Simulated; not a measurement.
`[SiH3]BO[SiH3]` + `BNC` → `BN(C)[SiH3]` + `BO[SiH3]` at 400 K and 1 bar (cleavage of the Si–B bond).

Isolated molecules relaxed with PBE0-D4/def2-TZVP; ΔE leaves out vibrations. CCSD(T)/CBS is the MP2 limit (def2-TZVPP, def2-QZVPP) plus CCSD(T) − MP2 in def2-TZVPP, frozen cores. One conformer a species, not always the lowest.

| species | CCSD(T)/CBS energy (Eh) | H − E (kJ/mol) | S (J/(mol·K)) |
| --- | --- | --- | --- |
| `[SiH3]BO[SiH3]` | -682.38605 | 210.5 | 396.3 |
| `BNC` | -121.18426 | 222.8 | 289.6 |
| `BN(C)[SiH3]` | -411.47782 | 271.1 | 354.8 |
| `BO[SiH3]` | -392.11480 | 157.5 | 316.6 |

H − E and S are ideal-gas, rigid-rotor, harmonic terms from PBE0-D4/def2-TZVP, for one conformer and one mirror image of each species. 1 Eh = 2625.50 kJ/mol, R = 8.31446 J/(mol·K).

Task: By hand: ΔE, ΔH, ΔS and ΔG.

Result: ΔE = (-411.47782) + (-392.11480) − (-682.38605) − (-121.18426) = -0.02231 Eh = -58.6 kJ/mol. Δ(H − E) = 271.1 + 157.5 − 210.5 − 222.8 = -4.7, so ΔH = -63.3 kJ/mol. ΔS = 354.8 + 316.6 − 396.3 − 289.6 = -14.5 J/(mol·K). ΔG = -63.3 − 400 × (-14.5)/1000 = -57.5 kJ/mol.

Task: By hand: the equilibrium constant, and the temperature at which ΔG would vanish if ΔH and ΔS stayed fixed.

Result: log₁₀ K = −ΔG/(RT ln 10) = 7.5. ΔG = 0 at ΔH/ΔS = 4366 K, far beyond where these terms or the molecules hold.

The number of gas molecules stays the same, so ΔS is small and ΔH decides. A doubt of 5 kJ/mol in ΔE shifts log₁₀ K by 0.7 here. Other conformers and mirror images would add mixing entropy, several J/(mol·K) or more a flexible species. Modes under 60 cm⁻¹, often nearly free rotors, make the harmonic entropy too high. These are equilibria of isolated gas molecules and say nothing of rates. Largest T1 diagnostic: 0.014 (customary marks: 0.02 for closed shells, 0.045 for open ones).

Wall-clock times of runs on species here (8 to 12 atoms): PBE0-D4/def2-TZVPP single point (4 runs), 0.85 to 4.9 s each; MP2/def2-QZVPP single point (4 runs), 4.2 to 41 s each; PBE0-D4/def2-TZVP relaxation (4 runs), 4.7 s to 2 min each; PBE0-D4/def2-TZVP vibrational analysis (4 runs), 25 s to 3.8 min each; CCSD(T)/def2-TZVPP single point (4 runs), 10 s to 11 min each. They ran on 2 to 4 threads of Arm Neoverse V2 (where recorded). Some hosts were shared with other jobs. The program was a development build.
